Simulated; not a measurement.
Question: Numerical settings for the neptunium ion Np+, [Rn] 5f4 6d1 7s1. All-electron calculation, scalar-relativistic Kohn-Sham, SCAN, spin-polarised, spherical densities, finite nucleus; open shells are filled with parallel spins first (spin-orbit coupling, left out, can overturn this in heavy ions); meta-GGA in the generalised Kohn-Sham scheme; Fermi nuclear charge, rms radius 5.7436 fm. Program: a radial shooting solver on a logarithmic mesh with Libxc functionals. The defaults (mesh step 0.008 in ln r, mesh end at 40 bohr or more with all orbitals vanishing there, Anderson mixing 0.5 over 9 steps, residual threshold near 1e-9 with the energy settled to 1e-9 hartree or 1e-11 of itself, here a cap of 69 iterations) give E = -28752.520 hartree and 6d at -8.726 eV in 15 iterations. Run on one thread of a shared host, so times are rough (Arm Neoverse N1): 0.47 s of CPU time, 0.47 s wall, 15 iterations on 2398 mesh points. One setting is changed at a time: mesh step in ln r 0.02; mesh step in ln r 0.12; mesh step in ln r 0.005; residual threshold 1e-05; residual threshold 0.1; mixing 1; linear mixing, mixing 0.5; linear mixing, mixing 1; mixing history 3; iteration cap 2. Which runs fail to converge, and which converge to a wrong energy?

Answer: Not converged within the cap: mesh step in ln r 0.12; linear mixing, mixing 1; iteration cap 2. Settings that end as converged yet miss the energy by more than 1 mhartree: mesh step in ln r 0.02 (+0.0057 hartree).
